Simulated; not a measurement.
Forces on Yb(CH2SiH3)3 (C3H15Si3Yb) at its r2SCAN-D4/def2-SVP geometry. The state is a doublet with charge 0.

In the def2 sets Yb takes a core potential; there is no spin–orbit coupling. With an open 4f shell the SCF may have ended on a state above the lowest. No other spin state of charge 0 was run.

PBE-D4/def2-TZVP, largest force 0.56 eV/Å:

```xyz
22
positions Å, forces eV/Å
Yb   -0.319   -0.159   -0.419   -0.030    0.058   -0.156
C    -2.019    1.212    0.539   -0.393    0.252    0.316
Si   -1.071    2.719    0.082    0.092   -0.045   -0.071
H    -3.059    1.186    0.174    0.131   -0.035    0.014
H    -1.986    0.968    1.616    0.005   -0.001   -0.127
H     0.268    2.148   -0.464   -0.019    0.084    0.011
H    -1.626    3.444   -1.101   -0.029    0.009   -0.020
H    -0.618    3.687    1.123   -0.008    0.008    0.044
C     0.811   -1.123   -2.288    0.295   -0.175   -0.343
Si   -0.432   -2.472   -2.357   -0.019    0.053    0.049
H     0.902   -0.528   -3.212   -0.025   -0.042    0.111
H     1.810   -1.441   -1.942   -0.105    0.051   -0.017
H    -0.006   -3.875   -2.076    0.019   -0.031    0.004
H    -1.372   -2.163   -1.155   -0.013   -0.064   -0.027
H    -1.369   -2.429   -3.520   -0.014    0.007   -0.030
C     0.809   -0.944    1.456    0.163   -0.185    0.340
Si    1.721    0.391    2.368   -0.054   -0.065   -0.061
H     0.065   -1.401    2.141    0.068    0.032   -0.052
H     1.521   -1.743    1.165   -0.069    0.066    0.013
H     2.753    1.029    1.479    0.002    0.007   -0.012
H     0.775    1.495    2.762   -0.009    0.013   -0.002
H     2.443   -0.001    3.629    0.012    0.003    0.017
```

r2SCAN-D4/def2-TZVP, largest force 0.35 eV/Å:

```
Yb 0.023 0.016 0.024
C -0.186 0.101 0.135
Si -0.083 -0.080 0.019
H 0.324 0.028 0.118
H -0.020 0.081 -0.314
H -0.087 0.021 0.032
H 0.059 -0.075 0.110
H -0.036 -0.099 -0.105
C 0.156 -0.071 -0.180
Si 0.079 0.079 -0.017
H -0.030 -0.201 0.273
H -0.292 0.089 -0.112
H -0.048 0.138 -0.019
H 0.063 -0.006 -0.070
H 0.086 0.000 0.120
C 0.111 -0.150 0.209
Si -0.021 -0.036 -0.025
H 0.200 0.112 -0.173
H -0.189 0.209 0.089
H -0.118 -0.074 0.082
H 0.090 -0.120 -0.054
H -0.083 0.038 -0.142
```

Wall time of the runs with 22 atoms in the input: PBE-D4/def2-TZVP single point, 71 s; r2SCAN-D4/def2-TZVP single point, 6.5 min. They ran on 4 threads of Arm Neoverse V1. Launch command: `dft run in.yaml --threads 4 --pin off --events-out ev --progress --plain --max-ram 6963MiB`. Each time covers all that its run computed. The hosts were shared with other jobs. The program was a development build.
